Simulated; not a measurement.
All-electron atom: the sulfur ion S2+ in [He] 2s2 2p5 3s2 3p2 3d1 (not the ground configuration). Calculated with a radial shooting solver on a logarithmic mesh with Libxc functionals: scalar-relativistic Kohn-Sham, PBEsol, spin-polarised, spherical densities, finite nucleus; open shells are filled with parallel spins first; Fermi nuclear charge, rms radius 3.2611 fm.

Normalised radial functions P(r) = r R(r), r in bohr:

```
   r/bohr * 3s down, o 3d down (the largest magnitude, 0.902, reaches the edge; | marks zero, & curves that meet)
 0.006598                             o *
 0.009533                             o  *
  0.01388                             o   *
  0.02006                             o    *
  0.02922                             o      *
  0.04221                             o       *
  0.06148                             o      *
  0.08883                             o    *
   0.1294                             &
   0.1869                      *      |o
   0.2723                *            |  o
   0.3934                 *           |    o
   0.5729                            *|        o
   0.8278                             |             o *
    1.206                             |                  o       *
    1.742                             |                   o  *
    2.537                             |         *     o
    3.666                             | *       o
    5.339                             *  o
    7.714                             *o
```

3s down: eigenvalue -41.755 eV, 2 radial nodes at r = 0.128, 0.581 bohr, <r> = 1.49 bohr, 90 % of the charge inside 2.23 bohr. 3d down (empty): eigenvalue -13.452 eV, 0 radial nodes, <r> = 2.14 bohr, 90 % of the charge inside 3.50 bohr.

Time and hardware: the calculation behind this took 0.12 s (wall time) on one thread (processor not recorded).
